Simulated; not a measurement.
Energy profile

The step: CH₅Al ([CH3][AlH2]) + CH₅N ([CH3][NH2]) → CH₆AlN ([CH3][NH][AlH2]) + CH₄; bonds formed: C2–H5; dative contacts that become bonds: Al1–N6; bonds broken: Al1–C2, H5–N6 (atoms numbered as in the saddle structure below).

```tsv
atom	x (Å)	y (Å)	z (Å)
Al1	-0.5336	-0.9083	0.8590
C2	-0.7507	1.2439	1.0914
H3	-1.8249	-1.4296	0.0942
H4	-0.0496	-1.4761	2.2614
H5	0.2399	0.6110	0.3202
N6	0.9003	-0.4143	-0.2949
C7	0.8001	-0.4280	-1.7441
H8	-1.5765	0.9136	1.7443
H9	-1.2167	1.8748	0.3316
H10	-0.1060	1.8531	1.7285
H11	1.8486	-0.5605	0.0247
H12	-0.2109	-0.1338	-2.0384
H13	0.9820	-1.4212	-2.1689
H14	1.4980	0.2752	-2.2090
```

Electronic energies by CCSD(T) at an estimated basis limit (MP2 extrapolated from triple and quadruple zeta, plus CCSD(T) − MP2 in triple zeta), on PBE0-D4/def2-TZVP structures; C$_{2}$H$_{10}$AlN, closed shell; no counterpoise correction. Computed with an electronic-structure code (basis: def2-TZVPP and def2-QZVPP); correlated methods freeze the cores. Extrapolation: Hartree–Fock as exp(−7.88 √X), correlation as X^−2.97.

(1) Give the profile in kcal/mol, counted from the separated reactants. (Judge from chemistry; the value comes from the calculation.)

No T1 diagnostic of these runs exceeds 0.012.

Results:

(1) Computed:
| point | kcal/mol |
| --- | --- |
| separated: CH$_{5}$Al (linked as [CH3][AlH2]; Al1, C2, H3, H4, H8, H9, H10; singlet) + CH$_{5}$N (linked as [CH3][NH2]; H5, N6, C7, H11, H12, H13, H14; singlet) | 0.00 |
| start structure | -31.78 |
| saddle | 4.05 |
| end structure | -27.13 |
| separated: CH$_{6}$AlN (linked as [CH3][NH][AlH2]; Al1, H3, H4, N6, C7, H11, H12, H13, H14; singlet) + CH$_{4}$ (C2, H5, H8, H9, H10; singlet) | -25.66 |

The step is the kind of exchange with an N–H group that builds nitride films in atomic layer and chemical vapour deposition.

For scale, one of the runs: CCSD(T)/def2-TZVPP, 275 basis functions, launched by `dft run in.yaml --threads 4 --pin off --events-out ev --progress --plain --max-ram 9574MiB`. The run took 2.6 min on 4 CPU threads of an Arm Neoverse V2 (shared host), with 7.4 GiB of host memory at its peak.
